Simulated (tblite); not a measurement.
Compound: C6H9OSi (doublet state).
SMILES with atom numbers: `[CH:1]#[C:2][C:3]([SiH3:4])[C@H:5]([CH3:6])[CH:7]=[O:8]` (hydrogens: H9 on C1; H10, H11, H12 on Si4; H13 on C5; H14, H15, H16 on C6; H17 on C7)

The geometry is computed with GFN2-xTB (gas phase). This method treats the open shell by occupation alone, without spin polarisation.

Question: Give the optimised bond lengths and angles.

Answer: 
```csv
bond,length (bohr)
C1≡C2,2.294
C2–C3,2.590
C3–Si4,3.552
C3–C5,2.819
C5–C6,2.873
C5–C7,2.858
C7=O8,2.277
C1–H9,1.982
"Si4–H10, Si4–H11, Si4–H12",2.765
C5–H13,2.064
"C6–H14, C6–H15, C6–H16",2.056
C7–H17,2.089
```

Bonds in one row agree within 0.02 bohr and their mean is given. A selection of angles:
```csv
angle,degrees
C2–C1–H9,179.6
C1–C2–C3,178.1
C2–C3–Si4,121.0
C2–C3–C5,119.3
Si4–C3–C5,119.3
C3–Si4–H10,106.4
C3–Si4–H11,107.0
C3–Si4–H12,110.6
H10–Si4–H11,111.3
H10–Si4–H12,110.2
C3–C5–C6,115.8
C3–C5–C7,93.7
C3–C5–H13,110.8
C6–C5–C7,113.6
C6–C5–H13,111.8
C7–C5–H13,109.9
C5–C6–H14,110.3
C5–C6–H16,110.6
H14–C6–H15,108.7
H15–C6–H16,108.4
C5–C7–O8,125.1
C5–C7–H17,112.8
O8–C7–H17,121.9
```

Torsions: C2–C3–C5–C6 34° (synclinal); C3–C5–C7–O8 -92° (anticlinal).

C7 (carbon bonded to C, O and H) is planar (angles 125.1°, 121.9° and 112.8°, sum 359.9°, 0.03 Å off the plane of its three neighbours). The C–C distances run from 1.214 Å (C1≡C2, drawn triple) to 1.521 Å (C5–C6, drawn single), a spread of 0.307 Å. C3 (carbon bonded to 2 C and Si) is planar (angles 121.0°, 119.3° and 119.3°, sum 359.6°, 0.06 Å off the plane of its three neighbours). Si4 (silicon bonded to C and 3 H) is tetrahedral (angles from 106.4° to 111.3°). Of the pairs four or more bonds apart, C2···H16 is among the closest relative to their van der Waals radii: 2.64 Å, 91 % of the sum of Bondi's values.

Point group: C1 (no symmetry element, even within 0.4 Å). Its GFN2-xTB frequencies are all real (lowest 53 cm⁻¹). 3 starts were optimised and ended at 0.00, 0.00 and 3.57 kcal/mol (GFN2-xTB); the lowest of these is shown.

One conformer stands for the species.

Wall times with 17 atoms in the input: GFN2-xTB harmonic vibrations run, 0.63 s; GFN2-xTB geometry optimisation, 0.98 s. They ran on one thread of Arm Neoverse V1. Each time covers all that its run computed. The hosts were shared, so the times are rough.
